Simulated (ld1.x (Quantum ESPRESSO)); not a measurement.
## LDA (PZ) PAW dataset for plutonium, scalar-relativistic all-electron reference.

Input for ld1.x (Quantum ESPRESSO) 7.5:

```
&input
   title='Pu', zed=94., rel=1, dft='PZ', iswitch=3,
   config='[Rn] 5f6 6d0 7s1 7p0',
   nld=4, rlderiv=3.75, eminld=-6.0, emaxld=5.0, deld=0.02
 /
 &inputp
   pseudotype=3, lpaw=.true., tm=.true., lloc=-2, rcloc=2.45,
   nlcc=.true., new_core_ps=.true.,
   which_augfun='PSQ', rmatch_augfun=1.15,
   file_pseudopw='Pu.UPF', file_wfcaegen='ae.wfc', file_wfcncgen='nc.wfc', file_beta='beta', file_chi='chi', file_wfcusgen='us.wfc'
 /
8
6S  1  0   2.00   0.00  1.80  2.45  0.0
7S  2  0   1.00   0.00  1.80  2.45  0.0
6P  2  1   6.00   0.00  2.30  2.65  0.0
7P  3  1   0.00   0.00  2.30  2.65  0.0
6D  3  2   0.00   0.00  2.45  3.45  0.0
6D  3  2   0.00   4.25  2.45  3.45  0.0
5F  4  3   6.00   0.00  1.25  1.30  0.0
5F  4  3   0.00   0.70  1.25  1.30  0.0
 &test
   configts(1)='5f6 6s2 6p6 6d0 7s1 7p0'
 /
```

Command:

```bash
ld1.x < Pu.in > Pu.out
```

Output (shortened: banner, matrices, multipoles, cross overlaps and the repeated all-electron block are left out):

```
Program LD1 v.7.5
     --------------------------- All-electron run ----------------------------

     Pu
     scalar relativistic calculation

     atomic number is 94.00
     dft =PZ   lsd =0 sic =0 latt =0  beta=0.20 tr2=1.0E-14
     Exchange-correlation= PZ
                           (   1   1   0   0   0   0   0)
     mesh =1293 r(mesh) = 100.15362 a.u. xmin = -7.00 dx = 0.01250
     1 Ry =  13.60569312 eV, c = 137.03599908

     n l     nl                  e(Ry)          e(Ha)          e(eV)
     1 0     1S 1( 2.00)     -8990.8224     -4495.4112   -122326.3706
     2 0     2S 1( 2.00)     -1695.3054      -847.6527    -23065.8044
     2 1     2P 1( 6.00)     -1396.9295      -698.4648    -19006.1946
     3 0     3S 1( 2.00)      -431.2254      -215.6127     -5867.1205
     3 1     3P 1( 6.00)      -348.9059      -174.4530     -4747.1070
     4 0     4S 1( 2.00)      -111.4499       -55.7250     -1516.3535
     4 1     4P 1( 6.00)       -84.5998       -42.2999     -1151.0385
     3 2     3D 1(10.00)      -280.0807      -140.0404     -3810.6926
     5 0     5S 1( 2.00)       -25.2608       -12.6304      -343.6910
     5 1     5P 1( 6.00)       -16.8429        -8.4215      -229.1600
     4 2     4D 1(10.00)       -58.4899       -29.2449      -795.7950
     6 0     6S 1( 2.00)        -4.0814        -2.0407       -55.5307
     5 2     5D 1(10.00)        -8.2466        -4.1233      -112.2011
     4 3     4F 1(14.00)       -31.0901       -15.5450      -423.0021
     6 1     6P 1( 6.00)        -2.1179        -1.0589       -28.8150
     5 3     5F 1( 6.00)        -0.6128        -0.3064        -8.3374
     6 2     6D 1( 0.00)        -0.5197        -0.2598        -7.0704
     7 0     7S 1( 1.00)        -0.6781        -0.3390        -9.2257
     7 1     7P 1( 0.00)        -0.3826        -0.1913        -5.2050

     final scf error:  8.1E-15 reached in  29 iterations

     Etot =  -59112.430657 Ry,  -29556.215329 Ha, -804265.591274 eV

     Ekin =   70269.180982 Ry,   35134.590491 Ha,  956060.912449 eV
     Encl = -150333.618561 Ry,  -75166.809281 Ha,-2045393.080213 eV
     Eh   =   21904.556216 Ry,   10952.278108 Ha,  298026.669874 eV
     Exc  =    -952.549294 Ry,    -476.274647 Ha,  -12960.093384 eV

     normalization and overlap integrals

     s(1S/1S) =  1.000000  <r> =   0.0132  <r2> =    0.0002  r(max) =   0.0078
     s(2S/2S) =  1.000000  <r> =   0.0554  <r2> =    0.0037  r(max) =   0.0465
     s(2P/2P) =  1.000000  <r> =   0.0520  <r2> =    0.0033  r(max) =   0.0400
     s(3S/3S) =  1.000000  <r> =   0.1431  <r2> =    0.0235  r(max) =   0.1329
     s(3P/3P) =  1.000000  <r> =   0.1480  <r2> =    0.0254  r(max) =   0.1362
     s(4S/4S) =  1.000000  <r> =   0.3093  <r2> =    0.1079  r(max) =   0.2957
     s(4P/4P) =  1.000000  <r> =   0.3343  <r2> =    0.1268  r(max) =   0.3148
     s(3D/3D) =  1.000000  <r> =   0.1347  <r2> =    0.0212  r(max) =   0.1115
     s(5S/5S) =  1.000000  <r> =   0.6385  <r2> =    0.4557  r(max) =   0.6106
     s(5P/5P) =  1.000000  <r> =   0.7208  <r2> =    0.5831  r(max) =   0.6748
     s(4D/4D) =  1.000000  <r> =   0.3464  <r2> =    0.1380  r(max) =   0.3188
     s(6S/6S) =  1.000000  <r> =   1.4148  <r2> =    2.2382  r(max) =   1.2927
     s(5D/5D) =  1.000000  <r> =   0.8435  <r2> =    0.8084  r(max) =   0.7647
     s(4F/4F) =  1.000000  <r> =   0.3405  <r2> =    0.1354  r(max) =   0.2744
     s(6P/6P) =  1.000000  <r> =   1.7741  <r2> =    3.5504  r(max) =   1.5593
     s(5F/5F) =  1.000000  <r> =   1.4129  <r2> =    2.5439  r(max) =   0.9942
     s(6D/6D) =  1.000000  <r> =   3.0619  <r2> =   10.9935  r(max) =   2.3850
     s(7S/7S) =  1.000000  <r> =   3.7256  <r2> =   15.5384  r(max) =   3.3009
     s(7P/7P) =  1.000000  <r> =   5.0302  <r2> =   28.3446  r(max) =   4.4558

     ------------------------ End of All-electron run ------------------------

     --------------------- Generating PAW atomic setup --------------------

      Generating local potential from pseudized AE potential:
      Matching radius rcloc =   2.4500
      Enforcing V''(0)=0 (lloc=-2)

      Local pseudo, rcloc= 2.476 Estimated cut-off energy=     5.23 Ry

      Computing core charge for nlcc:

       r > 1.03 : true rho core
      Core charge pseudized with two Bessel functions
      Integrated core pseudo-charge :  29.37
      Wfc-us  6S rcutus= 2.476  Estimated cut-off energy=     9.31 Ry
      Wfc-us  7S rcutus= 2.476  Estimated cut-off energy=    18.88 Ry
      Wfc-us  6P rcutus= 2.669  Estimated cut-off energy=    11.96 Ry
      Wfc-us  7P rcutus= 2.669  Estimated cut-off energy=    21.90 Ry
      Wfc-us  6D rcutus= 3.427  Estimated cut-off energy=     9.82 Ry
      Wfc-us  6D rcutus= 3.427  Estimated cut-off energy=    13.94 Ry
      Wfc-us  5F rcutus= 1.293  Estimated cut-off energy=    93.00 Ry
      Wfc-us  5F rcutus= 1.293  Estimated cut-off energy=    97.67 Ry

     Required augmentation: PSQ   radius:    1.150000

     Q pseudized with Bessel functions
     Expected ecutrho=     466.0223 due to l1=  2   l2=  3

     Estimated PAW energy =-1070.141965 Ryd

     ------------------- End of pseudopotential generation -------------------

     Computing logarithmic derivative in   3.76397
     Computing logarithmic derivative in   3.76397
     Computing the partial wave expansion
     R is outside the sphere for l=    0 j= 0.00
     R is outside the sphere for l=    0 j= 0.00
     R is outside the sphere for l=    1 j= 0.00
     R is outside the sphere for l=    1 j= 0.00
     R is outside the sphere for l=    2 j= 0.00
     R is outside the sphere for l=    2 j= 0.00
     R is outside the sphere for l=    3 j= 0.00
     R is outside the sphere for l=    3 j= 0.00

     ---------------------- Testing the pseudopotential ----------------------

     Pu
     scalar relativistic calculation

     atomic number is 94.00   valence charge is 16.00
     dft = SLA  PZ   NOGX NOGC   lsd =0 sic =0 latt =0  beta=0.20 tr2=1.0E-14
     mesh =1293 r(mesh) = 100.15362 xmin = -7.00 dx = 0.01250

     n l     nl             e AE (Ry)        e PS (Ry)    De AE-PS (Ry)
     4 3     5F   1( 6.00)       -0.61279       -0.61277       -0.00002
     1 0     6S   1( 2.00)       -4.08143       -4.08141       -0.00002
     2 1     6P   1( 6.00)       -2.11786       -2.11785       -0.00002
     3 2     6D   1( 0.00)       -0.51966       -0.51965       -0.00001
     2 0     7S   1( 1.00)       -0.67808       -0.67807       -0.00001
     3 1     7P   1( 0.00)       -0.38256       -0.38255       -0.00000

     eps = 3.1E-15  iter =  4

     Etot =  -59112.430657 Ry,  -29556.215329 Ha, -804265.591274 eV
     Etotps = -1070.141966 Ry,    -535.070983 Ha,  -14560.023185 eV

     Ekin =     297.678781 Ry,     148.839391 Ha,    4050.126148 eV
     Encl =    -536.994685 Ry,    -268.497343 Ha,   -7306.184893 eV
     Ehrt =     121.723324 Ry,      60.861662 Ha,    1656.130196 eV
     Ecxc =    -952.549386 Ry,    -476.274693 Ha,  -12960.094635 eV
     (Ecc =     -89.877800 Ry,     -44.938900 Ha,   -1222.849771 eV)

     ---------------------- End of pseudopotential test ----------------------
```

Generation and configuration tests took about 3.5 s on one core of a shared server CPU.
